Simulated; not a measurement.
Task: At VI, configuration [Hg]. Calculated with a radial shooting solver on a logarithmic mesh with Libxc functionals: Dirac Kohn-Sham, PBE, spin-unpolarised, spherical densities, finite nucleus; Fermi nuclear charge, rms radius 5.5391 fm.

Spin-orbit splittings of the eigenvalues, e(l+1/2) - e(l-1/2), with zeta = 2 splitting/(2l+1) and mean radii in bohr:

| shell | occ. | splitting (eV) | zeta (eV) | <r> j=l-1/2 | <r> j=l+1/2 |
|---|---|---|---|---|---|
| 2p | 6 | 2600 | 1733 | 0.05196 | 0.06126 |
| 3p | 6 | 586.1 | 390.7 | 0.1559 | 0.1728 |
| 3d | 10 | 123.3 | 49.30 | 0.1498 | 0.1548 |
| 4p | 6 | 146.4 | 97.58 | 0.3632 | 0.3982 |
| 4d | 10 | 27.30 | 10.92 | 0.3999 | 0.4109 |
| 4f | 14 | 6.499 | 1.857 | 0.4147 | 0.4206 |
| 5p | 6 | 29.92 | 19.95 | 0.8336 | 0.9177 |
| 5d | 10 | ? | ? | 1.084 | 1.116 |

Estimate the 5d splitting.

Result: 4.034 eV (zeta = 1.614 eV).

The calculation behind this needed 0.2 s of wall time on one thread (processor not recorded).
